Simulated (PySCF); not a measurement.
Pt(CS)2(CO)2, C4O2PtS2 (singlet state).
Bonds: Pt1–C2, Pt1–C4, Pt1–C6, Pt1–C8, C2–S3, C4–S5, C6–O7, C8–O9.

The closed-shell ground state was solved at several levels (PySCF, density fitting, gas phase). Geometry: PBE0-D3(BJ)/def2-SVP; no solvent, vibrations or thermal averaging. Atoms past krypton carry effective core potentials; spin–orbit coupling is left out.

```csv
level,basis functions,total energy (Eh),HOMO (eV),LUMO (eV),gap (eV),dipole (D)
PBE0/pcSseg-1 (def2-TZVP on Pt),190,-1217.8986,-7.13,-2.24,4.89,0.79
KT2/pcSseg-1 (def2-TZVP on Pt),190,-1230.4644,-6.29,-3.04,3.25,0.82
```

(1) Estimate the row for wB97X-D/def2-SVPD, a basis of 215 functions; the other rows only guide the guess.

(2) Over all these levels, which gives the widest orbital gap and which the narrowest?

(3) How far do the dipole and the HOMO energy spread over the levels?

Results:

(1) Total energy -1218.0152 Eh, HOMO -8.75 eV, LUMO -0.64 eV, gap 8.11 eV, dipole 0.84 D.

(2) wB97X-D/def2-SVPD (range-separated hybrid) has the widest, 8.11 eV, and KT2/pcSseg-1 (def2-TZVP on Pt) (GGA) the narrowest, 3.25 eV. Functional and basis both differ between the two, so the spread mixes both effects.

(3) The dipole runs from 0.79 to 0.84 D (mean 0.82 D) and the HOMO from -8.75 to -6.29 eV.

wB97X-D is run here without its empirical dispersion term; that term would change no orbital, density or response property at a fixed geometry.

Wall time of the runs with 9 atoms in the input: KT2/pcSseg-1 Pt:def2-TZVP NMR shielding, 36 s; PBE0/pcSseg-1 Pt:def2-TZVP NMR shielding, 60 s; TDDFT wB97X-D/def2-SVPD, 7.1 min. They ran on one thread of Intel Xeon Platinum 8488C. The times give a sense of scale, and aren't a controlled comparison. The hosts were shared with other jobs, which can slow a run.
